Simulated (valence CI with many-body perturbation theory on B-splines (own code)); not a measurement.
# Bk⁶⁶⁺: fill in the table

Calculated by relativistic CI+MBPT: three valence electrons over a frozen Dirac-Fock core [Ar] 3d10, radial functions for each j: 11 s, 11 p, 10 d, 8 f, 5 g, 2 h, with the one-electron correlation potential Σ1, the two-electron term Σ2, the three-electron term Σ3, Breit, model QED; selected CI, second order for the rest, scaled by the run's own slope (own B-spline code, finite nucleus).

The last digits are not significant, and no measured levels were compared; by estimate large intervals hold to a few tenths of a per cent, small ones and those within an open d or f shell to about a per cent.

```
                     Level  E (Ry)
        (4s^2 4p1/2) J=1/2   0.000
        (4s 4p1/2^2) J=1/2       ?
        (4s^2 4p3/2) J=3/2  31.063
(4s 4p1/2 4p3/2) J=3/2 [a]       ?
    (4s 4p1/2 4p3/2) J=5/2       ?
(4s 4p1/2 4p3/2) J=3/2 [b]  43.705
    (4s 4p1/2 4p3/2) J=1/2  43.899
        (4s^2 4d3/2) J=3/2  49.283
        (4s^2 4d5/2) J=5/2  55.311
     (4p1/2^2 4p3/2) J=3/2  55.631
(4s 4p1/2 4d3/2) J=3/2 [a]       ?
    (4s 4p1/2 4d3/2) J=5/2  59.716
    (4s 4p1/2 4d3/2) J=1/2  61.121
(4s 4p1/2 4d3/2) J=3/2 [b]  61.394
(4s 4p1/2 4d5/2) J=5/2 [a]  65.888
    (4s 4p1/2 4d5/2) J=7/2  66.623
(4s 4p1/2 4d5/2) J=5/2 [b]  67.260
    (4s 4p1/2 4d5/2) J=3/2  67.432
     (4p1/2^2 4d3/2) J=3/2       ?
        (4s 4p3/2^2) J=5/2       ?
```

Levels are named by their leading jj configuration (3d3/2^4 stands for four electrons in 3d with j = 3/2), which in mixed levels can hold well under half, so a name can repeat and another be missing. Letters in brackets count levels of one name in rising energy.

**Question.** The levels stand in rising order. What does the calculation give for the missing energies?

**Answer.** (4s 4p1/2^2) J=1/2 12.004; (4s 4p1/2 4p3/2) J=3/2 [a] 41.501; (4s 4p1/2 4p3/2) J=5/2 42.462; (4s 4p1/2 4d3/2) J=3/2 [a] 58.800; (4p1/2^2 4d3/2) J=3/2 72.571; (4s 4p3/2^2) J=5/2 73.092.

The run behind this took 83 s of wall time on one thread of Arm Neoverse V2. The host was shared with other jobs, which can slow a run.
